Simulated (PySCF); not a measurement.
## Working out the ionisation energy of Rn(2+)

Rn(2+) [Xe] 4f14 5d10 6s2 6p4 (3P) → Rn(3+) [Xe] 4f14 5d10 6s2 6p3 (4S). Computed with PySCF 2.14 in aug-cc-pVQZ-PP with ECP60MDF (7s7p5d3f2g, 92 functions), with scalar relativity through the core potential. Frozen: 5s2 5p6 5d10. Energies in hartree (1 hartree = 27.21139 eV):

```
            part  Rn(2+) (lower)  Rn(3+) (upper)
             UHF     -286.456402     -285.444836
CCSD correlation       -0.102550       -0.070168
             (T)       -0.002536       -0.001540
```

Problem. What does Hartree-Fock give?

Solution. (-285.444836) − (-286.456402) = 1.011566 hartree = 27.526 eV.

Problem. What do CCSD and CCSD(T) give?

Solution. The CCSD correlation energies differ by 0.032382 hartree = 0.881 eV and the triples by 0.000996 hartree = 0.027 eV, so CCSD gives 28.407 eV and CCSD(T) 28.434 eV.

Reference: 29.4 ± 1 eV (semi-empirical (NIST evaluation); NIST Atomic Spectra Database, ionization energies), between the lowest levels; spin-orbit coupling is absent from the calculation.

What remains against the reference includes basis incompleteness, the frozen core and higher excitations.
